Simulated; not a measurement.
The numbers below are computed, except where a source is named.
Hg I, configuration [Xe] 4f14 5d9 6s2 5f1 (not the ground configuration).

Level of theory: Dirac Kohn-Sham, PW91, spin-unpolarised, spherical densities, point nucleus; open shells are shared between the two j in proportion to 2j + 1 (a radial shooting solver on a logarithmic mesh with Libxc functionals).

Energy parts (eV):
| part | energy |
|---|---|
| total | -535070.03 |
| kinetic | 617602.99 |
| electron-nucleus | -1349373.03 |
| Hartree | 206908.71 |
| exchange-correlation | -10208.71 |

Orbitals (lengths in bohr, moments of r in powers of bohr; <r^-3> diverges for s and p1/2):
orbital,occ.,eigenvalue (eV),<r^-3>
1s1/2,2,-83065.83,-
2s1/2,2,-14718.76,-
2p1/2,2,-14120.36,-
2p3/2,4,-12171.78,21440
3s1/2,2,-3500.815,-
3p1/2,2,-3231.779,-
3p3/2,4,-2800.160,5011
3d3/2,4,-2355.615,876.5
3d5/2,6,-2263.155,723.2
4s1/2,2,-778.2760,-
4p1/2,2,-663.0119,-
4p3/2,4,-558.7664,1214
4d3/2,4,-370.6319,191.2
4d5/2,6,-351.2034,154.1
5s1/2,2,-128.8632,-
4f5/2,6,-109.0983,32.71
4f7/2,8,-104.9031,31.05
5p1/2,2,-90.7527,-
5p3/2,4,-72.3017,211.1
5d3/2,3.6,-20.9382,20.06
5d5/2,5.4,-18.9659,15.59
6s1/2,2,-14.2339,-
5f5/2,0.428571,-0.4321,0.0004840
5f7/2,0.571429,-0.4321,0.0004833

The highest occupied level is 5f7/2 at -0.432 eV. The density falls to 0.001 e/bohr^3 at r = 4.01 bohr. Summed over all electrons, <r^2> = 370.5 bohr^2, which gives a Langevin (diamagnetic) susceptibility term of -293 x 10^-6 cm^3/mol.

Timing: the calculation behind this took 0.26 s on one thread (processor not recorded).
